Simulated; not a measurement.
Reaction (isomerisation): `C[CH2][Al]([CH3])[F]` → `[CH3][Al]([CH3])[CH2]F`

Computed with an electronic-structure code on PBE0-D4/def2-TZVP structures; ΔE is electronic, products minus reactants. CCSD(T)/CBS adds triple-zeta CCSD(T) − MP2 to the extrapolated MP2 energy (def2 sets, frozen cores). Functionals use def2-TZVPP. Each species was taken in one conformer, which may not be the lowest.

`C[CH2][Al]([CH3])[F]`:

Z-matrix (Å, degrees):
```
C
C 1 1.529
H 1 1.094 2 111.8
H 1 1.094 2 112.1 3 -120.2
H 1 1.094 2 111.8 3 119.5
Al 2 1.952 1 115.5 3 -59.8
H 2 1.098 1 110.4 3 62.8
H 2 1.098 1 110.4 3 177.6
F 6 1.659 2 116.7 1 179.2
C 6 1.944 2 125.5 1 -0.6
H 10 1.095 6 110.9 2 61.9
H 10 1.095 6 111.1 2 -56.0
H 10 1.092 6 112.4 2 -177.2
```

`[CH3][Al]([CH3])[CH2]F`:

Cartesian coordinates in Å:
```
C 0.699 -1.510 -1.048
Al 0.033 0.010 -0.025
C 0.687 1.832 -0.305
C -1.370 -0.265 1.356
F -1.763 -1.609 1.446
H 1.777 -1.640 -0.906
H 0.207 -2.443 -0.763
H 0.547 -1.362 -2.122
H 0.285 2.553 0.410
H 1.780 1.874 -0.243
H 0.426 2.186 -1.309
H -2.273 0.328 1.154
H -1.035 0.047 2.355
```

| level | ΔE (kJ/mol) |
| --- | --- |
| PBE-D4 | 238.8 |
| revPBE | 235.0 |

Q: What does CCSD(T)/CBS give? (An estimate is asked.)

A: Computed: +257.3 kJ/mol. The listed levels differ from it by -18.5, -22.3 kJ/mol.

Largest T1 diagnostic among the species: 0.011.

From PBE to PBE0 (25 % exact exchange), in def2-TZVPP and without D4, ΔE moves by +6.7 kJ/mol. At CCSD(T), def2-SVP lies +6.9 kJ/mol from the extrapolated value and def2-TZVPP −1.4 kJ/mol.

CCSD(T)/CBS has its own doubt, a few kJ/mol and more with outer-core shells, so smaller differences from it don't rank the levels.

Wall-clock times of runs on species here (13 atoms): PBE-D4/def2-TZVPP single point (2 runs), 2.2 to 2.9 s each; PBE0-D4/def2-TZVPP single point (2 runs), 2.6 to 3.4 s each; CCSD(T)/def2-SVP single point (2 runs), 5.5 to 7 s each; PBE0-D4/def2-TZVP relaxation (2 runs), 21 s each; PBE0-D4/def2-TZVP vibrational analysis (2 runs), 2.6 to 3.3 min each; CCSD(T)/def2-TZVPP single point (2 runs), 3 to 4.1 min each. They ran on 4 threads of Arm Neoverse V2 (where recorded). Some hosts were shared with other jobs. The program was a development build.
